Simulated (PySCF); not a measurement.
The aim was a calculation of H6OP2Si (SMILES O[SiH](P)P), singlet, geometry from GFN2-xTB with B3LYP/6-31G, TDA (PySCF).

Here is a job for PySCF.
```python
from pyscf import gto, scf, dft, tdscf

mol = gto.M(
    atom='''
Si   -0.07042256   -0.43323453    0.42334271
O     0.48675998    0.30289822    1.76500240
P     1.48293384   -0.67787393   -1.20673359
P    -1.69159526    0.99406487   -0.16936522
H    -0.47789729   -1.80465615    0.76669405
H     1.27967382    0.02816468    2.21944408
H     1.60544119    0.67716404   -1.45235270
H     2.54734433   -0.66821166   -0.32216298
H    -2.09048580    0.25125380   -1.26854991
H    -2.64231867    0.41551912    0.65159223
''',
    basis='6-31g',
    verbose=4,
)

mf = dft.RKS(mol)
mf.xc = 'b3lyp'
mf.kernel()
td = mf.TDA()
td.nstates = 5
td.max_cycle = 1
td.kernel()
td.analyze()
```

It wrote (shortened):

```
Excited State   1:      5.90093 eV    210.11 nm  f=0.0088
      28 -> 30       -0.17148
      29 -> 30        0.68558
Excited State   2:      6.84351 eV    181.17 nm  f=0.4901
      28 -> 30        0.60571
      28 -> 31        0.24731
      29 -> 30        0.15451
      29 -> 32        0.20245
Excited State   3:      7.11227 eV    174.32 nm  f=0.0063
      28 -> 31       -0.30249
      29 -> 31        0.21638
      29 -> 32        0.59265
Excited State   4:      7.21496 eV    171.84 nm  f=0.2979
      28 -> 30        0.30381
      28 -> 31       -0.57679
      29 -> 31       -0.20918
      29 -> 32       -0.16528
Excited State   5:      8.18163 eV    151.54 nm  f=1.0492
      28 -> 31       -0.12021
      29 -> 31        0.63413
      29 -> 32       -0.28334

** Transition electric dipole moments (AU) **
state          X           Y           Z        Dip. S.      Osc.
  1         0.1863      0.1616      0.0193      0.0612      0.0088
  2         1.1733     -1.1624      0.4421      2.9233      0.4901
  3        -0.0141     -0.0321      0.1864      0.0360      0.0063
  4         1.0221     -0.8001      0.0111      1.6851      0.2979
  5        -1.4468      0.4557      1.7127      5.2341      1.0492

** Transition velocity dipole moments (imaginary part, AU) **
state          X           Y           Z        Dip. S.      Osc.
  1         0.0369      0.0493     -0.0235      0.0043      0.0133
  2         0.2186     -0.2180      0.1068      0.1067      0.2829
  3         0.0159     -0.0535      0.0633      0.0071      0.0182
  4         0.2360     -0.1820      0.0085      0.0889      0.2236
  5        -0.3217      0.0959      0.3639      0.2451      0.5435

** Transition magnetic dipole moments (imaginary part, AU) **
state          X           Y           Z
  1        -0.3018      0.2859     -0.2345
  2         0.1733      0.1613     -0.5826
  3         0.3828      0.8011      0.3388
  4        -0.3216     -0.3515      0.2126
  5         0.2519     -0.0388      0.3290
```

Question: Why isn't this the intended calculation, and what should change?

Answer: td.max_cycle is too small. The run doesn't converge: `TD-SCF states [0, 1, 2, 3, 4] not converged.`. Mend: leave the default.
```diff
 td.nstates = 5
-td.max_cycle = 1
 td.kernel()
```
The mended run converges to excitation energies of 5.86, 6.46, 7.01, 7.08 and 7.11 eV. The ground-state SCF energy, -1050.91866 Eh, is converged and the same in both runs.
